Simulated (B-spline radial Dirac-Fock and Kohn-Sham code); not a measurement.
# Scattering functions of Ra⁵⁵⁺

System: the Ra⁵⁵⁺ ion, [Ar] 3d10 4s2 4p3.

Calculated with a radial atomic solver, using Dirac-Fock orbitals of the configuration average with a finite nucleus. f₀ is the Fourier transform of the spherical electron density, S the Waller-Hartree incoherent function, and s = sin θ/λ. The electron scattering factor follows from the Mott-Bethe formula f_e = 0.023934 Å⁻¹·(Z − f₀)/s².

```csv
s (Å⁻¹),f₀,S,f_e (Å)
0,33.000,0.000,–
0.06,32.972,0.029,365.844
0.08,32.950,0.052,205.868
0.1,32.923,0.081,131.822
0.13,32.869,0.137,78.077
0.16,32.802,0.206,51.605
0.2,32.692,0.320,33.093
0.25,32.522,0.496,21.245
0.32,32.223,0.799,13.037
0.4,31.802,1.220,8.407
0.5,31.164,1.841,5.441
0.63,30.177,2.767,3.487
0.79,28.767,4.019,2.272
0.99,26.812,5.639,1.494
1.24,24.260,7.601,0.992
1.56,21.121,9.883,0.658
1.96,17.703,12.370,0.438
2.46,14.281,15.015,0.292
3.1,10.942,17.840,0.192
3.89,8.033,20.712,0.126
4.88,5.966,23.541,0.082
6.14,4.780,26.090,0.053
7.71,3.852,28.164,0.034
```

f₀ starts at the number of electrons, 33, and has fallen to half at s ≈ 2.14 Å⁻¹. The sum of ⟨r²⟩ over the electrons is 1.053 bohr². For an ion f_e diverges as s goes to zero, because of the net charge.
